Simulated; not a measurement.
The numbers below are computed, except where a source is named.
Isoelectronic series with 27 electrons, all held in the configuration [Ar] 3d9, which need not be the ground one along the series. Level of theory: Dirac Kohn-Sham, PBE, spin-unpolarised, spherical densities, finite nucleus; open shells fill j = l - 1/2 first; Fermi nuclear charge, rms radius of each element as measured or else 0.836 A^(1/3) + 0.57 fm (a radial shooting solver on a logarithmic mesh with Libxc functionals). Total energies (hartree) and orbital eigenvalues (eV) (* marks an orbital that is empty in some or all of the ions):

ion    E (hartree)     4p3/2*     4p1/2*     4s1/2*      3d5/2      3d3/2
Th63+  -22917.2382  -4032.643  -4336.163  -4469.340  -7058.300  -7235.219
U65+   -24145.0686  -4280.338  -4621.636  -4760.186  -7481.151  -7677.333
Pu67+  -25417.6970  -4535.829  -4918.922  -5062.946  -7916.285  -8133.296
Cm69+  -26737.5910  -4799.171  -5228.494  -5378.171  -8363.708  -8603.203
Cf71+  -28105.4825  -5070.428  -5550.838  -5706.130  -8823.448  -9087.174
Fm73+  -29524.0590  -5349.660  -5886.524  -6047.428  -9295.515  -9585.313
No75+  -30996.1908  -5636.926  -6236.188  -6402.720  -9779.916  -10097.73
Rf77+  -32523.8560  -5932.294  -6600.512  -6772.506  -10276.67  -10624.54
Sg79+  -34111.1446  -6235.824  -6980.306  -7157.679  -10785.79  -11165.85
Hs81+  -35761.2928  -6547.584  -7376.454  -7558.987  -11307.28  -11721.78
Ds83+  -37475.8472  -6867.655  -7789.869  -7976.843  -11841.18  -12292.49

Cost: 11 timed runs behind this needed 0.05 to 0.06 s of wall time each (median 0.06 s), on one thread (processor not recorded).
